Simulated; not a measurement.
Species: Si29H34(OH)2 nanodot, groups spread as far apart as possible, charge 0, multiplicity 1, gas phase. Level: PBE0-D3(BJ)/def2-SVP // PBE-D3(BJ)/def2-SVP.  1 Ha = 27.2114 eV.

| state (all at the geometry of the parent) | total energy (Ha) |
|---|---|
| parent, N electrons | -8561.67765 |
| N − 1 electrons | -8561.38581 |
| N + 1 electrons | -8561.71560 |

### Question
Work out the vertical ionisation energy, the vertical electron affinity, and from them the chemical potential μ = −(IE + EA)/2, the hardness η = IE − EA and the electrophilicity μ²/(2η).

### Answer
IE = E(N − 1) − E(N) = 0.29184 Ha = 7.94 eV. EA = E(N) − E(N + 1) = 0.03795 Ha = 1.03 eV. Both are measured against an electron at rest far away. Fundamental gap IE − EA = 6.91 eV. The basis has no diffuse functions, which puts the anion too high, so the affinity is too small and the gap too large. μ = −(7.94 + 1.03)/2 = -4.49 eV. η = 6.91 eV. μ²/(2η) = 1.46 eV.
